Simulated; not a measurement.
Calculated with an electronic-structure code (gas phase, PBE0-D4/def2-TZVP geometries, no zero-point term in ΔE). CCSD(T)/CBS adds triple-zeta CCSD(T) − MP2 to the extrapolated MP2 energy (def2 sets, frozen cores). Functionals use def2-TZVPP. B3LYP here is the variant with VWN-RPA as its local correlation; programs differ in this. For Br outer-core shells are correlated without core-valence functions, which leaves a few kJ/mol of doubt a bond. Scalar relativity is left out up to krypton. Each species was taken in one conformer, which may not be the lowest. Close contacts that the SMILES don't draw, and that count in the energies: Br···B 2.46 Å in `CBC(Cl)Br`.

`CBC(Cl)Br` + `CCS` → `CBSCC` + `ClCBr`  (ligand exchange at a B–C bond)

```tsv
level	ΔE (kcal/mol)	difference from CCSD(T)/CBS
r2SCAN-D4	-18.0	-0.3
PBE0-D4	-18.1	-0.4
B3LYP-D4	-18.1	-0.4
ωB97X-V	-18.5	-0.8
ωB97M-V	-17.6	0.1
B2PLYP	-18.8	-1.1
PBE	-18.5	-0.8
PBE0	-18.8	-1.1
B3LYP	-19.4	-1.7
HF/def2-TZVPP	-20.6	-2.9
CCSD/def2-TZVPP	-17.9	-0.2
CCSD(T)/def2-TZVPP	-17.5	0.2
MP2/def2-QZVPP	-17.6	0.1
SCS-MP2/def2-QZVPP	-18.2	-0.5
HF/CBS(def2)	-20.6	-2.9
CCSD/CBS(def2)	-18.1	-0.4
CCSD(T)/CBS	-17.7	0
```

Largest T1 diagnostic among the species: 0.012.

The D4 term adds +1.3 kcal/mol with B3LYP and +0.7 kcal/mol with PBE0; it sums over pairs of atoms, weighted by their polarisabilities, and B3LYP, whose exchange is more repulsive, gets the larger term. In def2-TZVPP, CCSD(T) changes the Hartree–Fock value by +3.1 kcal/mol (the triples alone add +0.3 kcal/mol) and MP2 changes it by +3.1 kcal/mol.

CCSD(T)/CBS has its own doubt, a few kJ/mol and more with outer-core shells, so smaller differences from it don't rank the levels.

Wall-clock times of runs on species here (5 to 14 atoms): PBE0-D4/def2-TZVPP single point (4 runs), 1.1 to 4.3 s each; r2SCAN-D4/def2-TZVPP single point (4 runs), 1.9 to 7 s each; MP2/def2-QZVPP single point (4 runs), 4.7 to 37 s each; CCSD(T)/def2-TZVPP single point (4 runs), 4.9 s to 5.7 min each. They ran on 4 threads of various Arm Neoverse and Intel Xeon processors. The hosts were shared with other jobs. The program was a development build.
